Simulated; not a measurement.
Values are calculated unless marked as measured or tabulated.
Es3+, configuration [Rn] 5f10. Code: a radial shooting solver on a logarithmic mesh with Libxc functionals. Model: Dirac Kohn-Sham, PBE, spin-unpolarised, spherical densities, point nucleus; open shells are shared between the two j in proportion to 2j + 1.

Radial electron density D(r) = 4 pi r^2 rho(r):

```
   r/bohr * D(r) (the largest magnitude, 193, reaches the edge; | marks zero)
 0.000684 |     *
0.0009123 |        *
 0.001227 |            *
 0.001649 |                 *
   0.0022 |                       *
 0.002957 |                             *
 0.003976 |                                    *
 0.005303 |                                          *
  0.00713 |                                             *
 0.009585 |                                            *
  0.01278 |                                        *
  0.01719 |                                       *
  0.02311 |                                            *
  0.03082 |                                                    *
  0.04144 |                                                      *
  0.05572 |                                               *
  0.07431 |                                             *
  0.09991 |                                                     *
   0.1343 |                                               *
   0.1792 |                                   *
   0.2409 |                                       *
   0.3238 |                                 *
   0.4319 |                 *
   0.5807 |             *
   0.7807 |          *
    1.041 |      *
      1.4 |   *
    1.882 | *
    2.511 *
    3.375 *
    4.538 *
```

D(r) has 4 maxima, at r = 0.00760, 0.0376, 0.107, 0.259 bohr, and minima at 0.0163, 0.0664, 0.186 bohr, inside which lie 2.12, 10.81, 30.27 electrons.

Run time: the calculation behind this took 0.18 s on one thread (processor not recorded).
